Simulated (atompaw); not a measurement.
# Building the PAW (atompaw) potential for Am (Z = 95) (PBE, scalar-relativistic).

| Quantity | Value |
| --- | --- |
| Element | americium |
| Generator | atompaw 4.2.0.5 |
| Type | PAW |
| Functional | PBE |
| Relativity | scalar-relativistic |
| Frozen core | [Xe] 4f14 5d10 5f6 |
| Valence charge | 11 |
| Reference configuration | 6s2 6p6 6d1 7s1.75 7p0 (charge +0.25) |
| Partial waves | 6s (bound): rc 1.55 bohr; 7s (bound): rc 2.15 bohr; 6p (bound): rc 1.95 bohr; 7p (bound, empty): rc 2.65 bohr; 6d (bound): rc 2.70 bohr; 6d channel at 3.2 Ry: rc 2.70 bohr |
| Local potential | troulliermartins scheme with l = 3 at 0 Ry, radius 1.80 bohr |
| Core correction | smooth core density matched at 2.20 bohr |
| Augmentation charge | gaussian compensation charge, radius 2.45 bohr; PAW radius 2.70 bohr; waves and projectors: custom polynom vanderbiltortho |

All-electron outer shells of the reference configuration (PBE, scalar-relativistic, ld1.x):

```json
{"shell": "5d", "level (eV)": "-117.13", "outermost node (bohr)": "0.41", "outermost maximum (bohr)": "0.75"}
{"shell": "6s", "level (eV)": "-55.51", "outermost node (bohr)": "0.73", "outermost maximum (bohr)": "1.26"}
{"shell": "6p", "level (eV)": "-26.81", "outermost node (bohr)": "0.83", "outermost maximum (bohr)": "1.50"}
{"shell": "5f", "level (eV)": "-7.46", "outermost node (bohr)": "0.41", "outermost maximum (bohr)": "0.95"}
{"shell": "7s", "level (eV)": "-5.70", "outermost node (bohr)": "1.64", "outermost maximum (bohr)": "3.27"}
{"shell": "6d", "level (eV)": "-3.45", "outermost node (bohr)": "1.00", "outermost maximum (bohr)": "2.27"}
{"shell": "7p", "level (eV)": "-2.12", "outermost node (bohr)": "2.09", "outermost maximum (bohr)": "4.63"}
```

**Question.** Does the generator finish with these settings?

**Answer.** No. atompaw 4.2.0.5 stopped with "atompaw: The overlap operator has at least one negative eigenvalue!": the overlap operator built from these waves and projectors is not positive definite.

The atompaw run behind this lasted 16 s of wall time on one thread (processor not recorded).
